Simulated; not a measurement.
Mulliken charges of CH₆AlGaS, SMILES `[CH3][AlH][S][GaH2]` from PBE/def2-TZVPP (PBE0-D4/def2-TZVP geometry).

| atom | x (Å) | y (Å) | z (Å) | charge (e) |
| --- | --- | --- | --- | --- |
| C1 | 0.252 | 2.183 | -0.848 | -0.431 |
| Al2 | -0.200 | 0.351 | -0.378 | 0.397 |
| S3 | 0.914 | -0.608 | 1.243 | -0.280 |
| Ga4 | -0.019 | -2.607 | 1.296 | 0.175 |
| H5 | 0.550 | 2.250 | -1.899 | 0.096 |
| H6 | 1.063 | 2.585 | -0.238 | 0.106 |
| H7 | -0.619 | 2.837 | -0.730 | 0.096 |
| H8 | -1.337 | -0.473 | -1.115 | -0.110 |
| H9 | -1.167 | -2.944 | 0.293 | -0.022 |
| H10 | 0.563 | -3.574 | 2.377 | -0.026 |

Q: By hand: the dipole of these point charges (1 e Å = 4.8032 D).

A: Σ q r = (-0.183, -0.115, -0.129) e Å, of length 0.252 e Å = 1.21 D.

Q: How does the dipole of the full density compare? (An estimate is asked.)

A: Computed: (-0.096, 0.065, -0.132) e Å, 0.84 D; the point charges give 1.44 times that, at 52° from its direction.

Point charges leave out the atoms' own dipoles, such as those of lone pairs, and Mulliken's split depends on the basis, so the two needn't agree.

Wall-clock times of runs on this molecule (10 atoms): PBE0-D4/def2-TZVPP single point, 2.4 s; PBE0-D4/def2-TZVP vibrational analysis, 94 s; PBE0-D4/def2-TZVP relaxation, 98 s. They ran on 4 threads of AMD EPYC 9R14. The hosts were shared, and the program was a development build.
